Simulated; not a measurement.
The samarium ion Sm11+, 51 electrons, occupied as [Kr] 4d10 4f4 5s1 (not the ground configuration). All-electron calculation, scalar-relativistic Kohn-Sham, PBE, spin-polarised, spherical densities, point nucleus; open shells are filled with parallel spins first (spin-orbit coupling, left out, can overturn this in heavy ions). Program: a radial shooting solver on a logarithmic mesh with Libxc functionals.

Normalised radial functions P(r) = r R(r), r in bohr:

r,5s up,4f up,4f down
0.001384,0.0630,0.0000,0.0000
0.002064,0.0858,0.0000,0.0000
0.003104,0.1147,0.0000,0.0000
0.00463,0.1466,0.0000,0.0000
0.006908,0.1758,0.0000,0.0000
0.01031,0.1889,0.0000,0.0000
0.0155,0.1619,0.0001,0.0001
0.02312,0.0684,0.0006,0.0006
0.03449,-0.0972,0.0025,0.0025
0.05186,-0.2694,0.0100,0.0101
0.07737,-0.2642,0.0351,0.0353
0.1154,0.0529,0.1083,0.1089
0.1722,0.4189,0.2828,0.2841
0.259,0.1808,0.6047,0.6069
0.3863,-0.5289,0.9799,0.9812
0.5763,-0.3955,1.1680,1.1687
0.8667,0.7257,0.9723,0.9701
1.293,1.0628,0.5234,0.5235
1.929,0.4151,0.1440,0.1457
2.877,0.0407,0.0135,0.0140

5s up: eigenvalue -202.37 eV, 4 radial nodes at r = 0.0278, 0.110, 0.287, 0.673 bohr, <r> = 1.22 bohr, 90 % of the charge inside 1.70 bohr. 4f up: eigenvalue -180.04 eV, 0 radial nodes, <r> = 0.753 bohr, 90 % of the charge inside 1.20 bohr. 4f down (empty): eigenvalue -175.28 eV, 0 radial nodes, <r> = 0.753 bohr, 90 % of the charge inside 1.20 bohr.

The run behind this needed 0.33 s of wall time on one thread (processor not recorded).
